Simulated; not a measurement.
**A geometry optimisation of CHBSi2 with PBE0-D3(BJ)/pcseg-1**

The starting geometry of this gas-phase singlet was optimised with GFN2-xTB.

```xyz
5

C    -0.7593    0.0738   -0.1023
B    -0.0537   -1.0250    0.5900
Si   -1.8895   -1.5376    0.2920
Si   -1.1021    1.6078   -0.8839
H     1.0487   -1.1780    0.9711
```

Problem. Predict what it relaxes into with PBE0-D3(BJ)/pcseg-1.

Solution. A new bond forms, giving a structure given below by its coordinates. Contacts that close: Si3–Si4 (3.45 → 2.42 Å).

The energy falls by 1.19 eV over 11 steps:

```
step  E − E(last) (eV)
   1             1.193
   2             1.050
   3             0.701
   4             0.357
   5             0.214
   7             0.002
   8             0.000
   9             0.000
  10             0.000
  11             0.000
```

Final geometry (Å):

```xyz
5

C    -0.3746    0.2487   -0.0708
B     0.1221   -0.9111    0.5881
Si   -1.8470   -1.0467    0.0868
Si   -1.6477    1.1781   -0.8485
H     0.9913   -1.5280    1.1111
```

No frequencies were run, so the end isn't proven a minimum. Run with an electronic-structure code, 53 s on 1 thread of Intel(R) Xeon(R) Processor @ 2.50GHz (Skylake/Cascade Lake), on a shared host.
